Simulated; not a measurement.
Basis-set series for CH$_{4}$F$_{2}$GeO, SMILES `[CH3][Ge]([OH])([F])[F]`. Total charge 0; spin multiplicity 1. All single points use the PBE0-D4/def2-TZVP geometry. It is one conformer, not always the lowest.

```tsv
functional	basis	functions	energy (Eh)	HOMO (eV)	LUMO (eV)
PBE0-D4	def2-TZVPP	228	-2392.12211	-9.74	0.05
PBE0-D4	def2-QZVPP	437	-2392.18596	-9.81	-0.26
ωB97M-V	def2-TZVPP	228	-2392.49280	-12.26	1.74
ωB97M-V	def2-QZVPP	437	-2392.55436	-12.33	1.17
```

(1) Give the rows for def2-SVP. (An estimate is asked.)

## Answers

(1) The program gave:
```tsv
functional	basis	functions	energy (Eh)	HOMO (eV)	LUMO (eV)
PBE0-D4	def2-SVP	108	-2391.46190	-9.53	0.40
ωB97M-V	def2-SVP	108	-2391.82340	-12.01	2.25
```

Positive LUMOs are unbound and depend on the basis. Scalar relativity is left out up to krypton.

Wall times of runs on this molecule (9 atoms): PBE0-D4/def2-SVP single point, 1.1 s; PBE0-D4/def2-TZVP vibrational analysis, 1.7 min. They ran on 4 threads (processor not recorded). The program was a development build.
